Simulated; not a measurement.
Results of a calculation; reference values are marked as such.
Mt, 109 electrons, occupied as [Rn] 5f14 6d7 7d2 (a chosen configuration; the ground configuration is not known). Level of theory: scalar-relativistic Kohn-Sham, B86b exchange with PBE correlation, spin-unpolarised, spherical densities, finite nucleus; Fermi nuclear charge, rms radius 6.02 fm (estimated from 0.836 A^(1/3) + 0.57 fm) (a radial shooting solver on a logarithmic mesh with Libxc functionals).

Unscreened Slater integrals over Kohn-Sham orbitals (hartree). Empty in this configuration: 7s.

integral,value
"F0(7d,7d)",0.12119
"F2(7d,7d)",0.065854
"F4(7d,7d)",0.043902
"F0(7d,6d)",0.15544
"F2(7d,6d)",0.022662
"F4(7d,6d)",0.0082394
"G0(7d,6d)",0.0042635
"G2(7d,6d)",0.0053035
"G4(7d,6d)",0.0042741
"F0(7d,5f)",0.15958
"F2(7d,5f)",0.0083512
"F4(7d,5f)",0.0030157
"G1(7d,5f)",0.0020119
"G3(7d,5f)",0.0018678
"G5(7d,5f)",0.0015252
"F0(7d,6p)",0.15788
"F2(7d,6p)",0.014781
"G1(7d,6p)",0.0077908
"G3(7d,6p)",0.0052416
"F0(7d,7s)",0.15305
"G2(7d,7s)",0.0061929
"F0(6d,6d)",0.48754
"F2(6d,6d)",0.25837
"F4(6d,6d)",0.17227
"F0(6d,5f)",0.61314
"F2(6d,5f)",0.17837
"F4(6d,5f)",0.088118
"G1(6d,5f)",0.063742
"G3(6d,5f)",0.055807
"G5(6d,5f)",0.044570
"F0(6d,6p)",0.56593
"F2(6d,6p)",0.27281
"G1(6d,6p)",0.30200
"G3(6d,6p)",0.18983
"F0(6d,7s)",0.40607
"G2(6d,7s)",0.14845
"F0(5f,5f)",1.1655
"F2(5f,5f)",0.59196
"F4(5f,5f)",0.39350
"F6(5f,5f)",0.29193
"F0(5f,6p)",0.83758
"F2(5f,6p)",0.34101
"G2(5f,6p)",0.17229
"G4(5f,6p)",0.13553
"F0(5f,7s)",0.46322
"G3(5f,7s)",0.020800
"F0(6p,6p)",0.71546
"F2(6p,6p)",0.39212
"F0(6p,7s)",0.44063
"G1(6p,7s)",0.051558
"F0(7s,7s)",0.36385

Derived for the open shells (J is the average intra-shell exchange parameter used in DFT+U). 6d: Racah B = F2/49 - 5 F4/441 = 0.003320 hartree, C = 35 F4/441 = 0.01367 hartree, C/B = 4.12, F4/F2 = 0.667, J = (F2 + F4)/14 = 0.03076 hartree. 7d: Racah B = F2/49 - 5 F4/441 = 0.0008462 hartree, C = 35 F4/441 = 0.003484 hartree, C/B = 4.12, F4/F2 = 0.667, J = (F2 + F4)/14 = 0.007840 hartree.

The calculation behind this took 0.28 s of wall time on one thread of Arm Neoverse N1. The host was shared, so the time is rough.
